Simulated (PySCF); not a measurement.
C2HBr2Cl, SMILES ClC=C(Br)Br. Atoms are numbered in the order given.

```xyz
6

Cl     1.3709     2.4373     0.0000
C      1.3843     0.7131     0.0000
C      0.2834    -0.0513     0.0000
Br    -1.4705     0.6346     0.0000
Br     0.4508    -1.9394     0.0000
H      2.3777     0.2619     0.0000
```
Charge 0, spin multiplicity 1.

The structure is a stationary point at B3LYP-D3(BJ)/def2-SVP.

All values below come from PBE/def2-TZVP in PySCF.

ESP charges are fitted to the potential on shells at 1.4 to 2.0 van der Waals radii. Atomic charges (e):

| atom | Mulliken | Löwdin | IAO | ESP fit | meta-Löwdin |
|---|---|---|---|---|---|
| Cl1 | -0.04 | 0.41 | (withheld) | -0.02 | 0.01 |
| C2 | -0.10 | -0.54 | (withheld) | -0.08 | -0.15 |
| C3 | -0.01 | -0.74 | -0.18 | -0.13 | -0.09 |
| Br4 | 0.00 | 0.37 | (withheld) | 0.05 | 0.04 |
| Br5 | -0.02 | 0.36 | (withheld) | 0.02 | 0.03 |
| H6 | 0.16 | 0.14 | 0.19 | 0.17 | 0.16 |

**Question.** Complete the blanks. (Estimate from the structure and the level; the computed values follow.)

**Answer.** 
- Cl1, IAO: 0.03
- C2, IAO: -0.20
- Br4, IAO: 0.09
- Br5, IAO: 0.07

Computed Mayer and Wiberg (Löwdin basis) orders of the bonds:
| bond | Mayer | Wiberg |
|---|---|---|
| Cl1–C2 | 1.17 | 1.77 |
| C2–C3 | 1.75 | 2.07 |
| C3–Br4 | 1.15 | 1.66 |
| C3–Br5 | 1.07 | 1.62 |
| C2–H6 | 0.93 | 0.85 |
